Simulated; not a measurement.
Consider the redistribution: `N=C([SeH])[SiH2]Cl` + `[NH2][Ti]([OH])([F])[F]` → `[OH][Ti]([F])([F])[SeH]` + `N=C(N)[SiH2]Cl`.

Program: an electronic-structure code. Geometries: PBE0-D4/def2-TZVP. ΔE: electronic, gas phase. CCSD(T)/CBS adds triple-zeta CCSD(T) − MP2 to the extrapolated MP2 energy (def2 sets, frozen cores). Functionals use def2-TZVPP. B3LYP here is the variant with VWN-RPA as its local correlation; programs differ in this. For Se, Ti outer-core shells are correlated without core-valence functions, which leaves a few kJ/mol of doubt a bond. Scalar relativity is left out up to krypton. Each species was taken in one conformer, which may not be the lowest.

| level | ΔE (kcal/mol) | difference from CCSD(T)/CBS |
| --- | --- | --- |
| r2SCAN-D4 | -13.3 | -3.5 |
| PBE0-D4 | -13.4 | -3.6 |
| ωB97X-V | -11.8 | -2.0 |
| PBE | -13.3 | -3.5 |
| r2SCAN | -13.4 | -3.6 |
| PBE0 | -13.8 | -4.0 |
| B3LYP | -12.6 | -2.8 |
| MP2/def2-TZVPP | -11.1 | -1.3 |
| CCSD(T)/def2-TZVPP | -9.9 | -0.1 |
| HF/def2-QZVPP | -12.5 | -2.7 |
| CCSD(T)/CBS | -9.8 | 0 |

Largest T1 diagnostic among the species: 0.024, so the coupled-cluster value is less sure than usual.

The D4 term adds +0.9 kcal/mol with B3LYP and +0.4 kcal/mol with PBE0; it sums over pairs of atoms, weighted by their polarisabilities, and B3LYP, whose exchange is more repulsive, gets the larger term. In def2-TZVPP, CCSD(T) changes the Hartree–Fock value by +2.7 kcal/mol (the triples alone add −0.7 kcal/mol) and MP2 changes it by +1.4 kcal/mol.

CCSD(T)/CBS has its own doubt, a few kJ/mol and more with outer-core shells, so smaller differences from it don't rank the levels.

Wall-clock times of runs on species here (7 to 10 atoms): PBE0-D4/def2-TZVPP single point (4 runs), 1.1 to 6 s each on 2 to 4 threads; CCSD(T)/def2-TZVPP single point (4 runs), 3.8 s to 4.5 min each on 2 to 4 threads, plus one NVIDIA H100 GPU for one of the runs. They ran on AMD EPYC 7R13 or Arm Neoverse V1 (where recorded). Some hosts and some GPUs were shared, so the times are rough. The program was a development build.
